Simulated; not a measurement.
The numbers below are computed, except where a source is named.
Question: These are the eigenvalues of the occupied orbitals of an atom or ion with whole-number occupations (eV). Code: a radial shooting solver on a logarithmic mesh with Libxc functionals. Model: scalar-relativistic Kohn-Sham, revPBE, spin-polarised, spherical densities, finite nucleus; Fermi nuclear charge, rms radius of each element as measured or else 0.836 A^(1/3) + 0.57 fm.

1s down: -161640.4
1s up: -161640.4
2s up: -31908.84
2s down: -31908.81
2p up: -25011.06
2p down: -25011.03
3s up: -8393.392
3s down: -8393.385
3p up: -6532.630
3p down: -6532.623
3d up: -5242.104
3d down: -5242.083
4s up: -2307.741
4s down: -2307.715
4p up: -1703.636
4p down: -1703.612
4d up: -1211.708
4d down: -1211.679
4f up: -730.6889
4f down: -730.6628
5s up: -559.4137
5s down: -559.3480
5p up: -362.7510
5p down: -362.7002
5d up: -189.9812
5d down: -189.9367
6s up: -92.6749
6s down: -92.2863
6p up: -45.8824
6p down: -45.0297
5f up: -32.2979
5f down: -32.0937
7s up: -13.7637
7s down: -12.6274
6d up: -11.1059

Which element is it, and in what charge state? The configuration may be excited. Open shells, if any, are filled with parallel spins first.

Answer: Z = 105, dubnium, charge +1: Db+ in [Rn] 5f14 6d2 7s2. The list shows which subshells hold electrons but not how many an open one holds; the 1s level, -5940.2 hartree, gives Z - s = 109.0 by -(Z - s)^2/2, which with screening and relativity narrows Z to a few neighbours, and the depths of the outer levels then fix element, charge and occupations together.

The run behind this needed 0.37 s of wall time on one thread (processor not recorded).
